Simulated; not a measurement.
At2+, configuration [Xe] 4f14 5d10 6s1 6p4 (not the ground configuration).

Calculated with a radial shooting solver on a logarithmic mesh with Libxc functionals: Dirac Kohn-Sham, PW91, spin-unpolarised, spherical densities, point nucleus; open shells are shared between the two j in proportion to 2j + 1.

Energy parts (eV):
total: -623904.24
kinetic: 736942.54
electron-nucleus: -1586118.50
Hartree: 236620.64
exchange-correlation: -11348.92

Orbitals (lengths in bohr, moments of r in powers of bohr):
| orbital | occ. | eigenvalue (eV) | <r^2> | <1/r> |
|---|---|---|---|---|
| 1s1/2 | 2 | -95786.74 | 0.0003248 | 107.4 |
| 2s1/2 | 2 | -17365.33 | 0.004850 | 26.72 |
| 2p1/2 | 2 | -16697.76 | 0.003394 | 26.64 |
| 2p3/2 | 4 | -14096.34 | 0.004571 | 20.80 |
| 3s1/2 | 2 | -4251.960 | 0.03139 | 9.780 |
| 3p1/2 | 2 | -3950.255 | 0.02843 | 9.683 |
| 3p3/2 | 4 | -3363.800 | 0.03470 | 8.150 |
| 3d3/2 | 4 | -2873.892 | 0.02632 | 8.051 |
| 3d5/2 | 6 | -2750.623 | 0.02801 | 7.719 |
| 4s1/2 | 2 | -1017.273 | 0.1489 | 4.167 |
| 4p1/2 | 2 | -885.0106 | 0.1503 | 4.055 |
| 4p3/2 | 4 | -738.5264 | 0.1803 | 3.526 |
| 4d3/2 | 4 | -524.5369 | 0.1847 | 3.335 |
| 4d5/2 | 6 | -497.2335 | 0.1948 | 3.218 |
| 4f5/2 | 6 | -218.3866 | 0.2044 | 2.906 |
| 4f7/2 | 8 | -211.8900 | 0.2101 | 2.862 |
| 5s1/2 | 2 | -206.7567 | 0.6966 | 1.772 |
| 5p1/2 | 2 | -159.5170 | 0.7829 | 1.653 |
| 5p3/2 | 4 | -129.6152 | 0.9510 | 1.460 |
| 5d3/2 | 4 | -62.4280 | 1.374 | 1.203 |
| 5d5/2 | 6 | -58.4643 | 1.465 | 1.160 |
| 6s1/2 | 1 | -38.2104 | 3.929 | 0.6944 |
| 6p1/2 | 1.33333 | -26.7583 | 5.237 | 0.5958 |
| 6p3/2 | 2.66667 | -22.8508 | 6.471 | 0.5287 |
| 7s1/2 | 0 | -11.5276 | 20.44 | 0.2952 |

The highest occupied level is 6p3/2 at -22.851 eV. The density falls to 0.001 e/bohr^3 at r = 4.10 bohr.

The calculation behind this took 0.24 s (wall time) on one thread (processor not recorded).
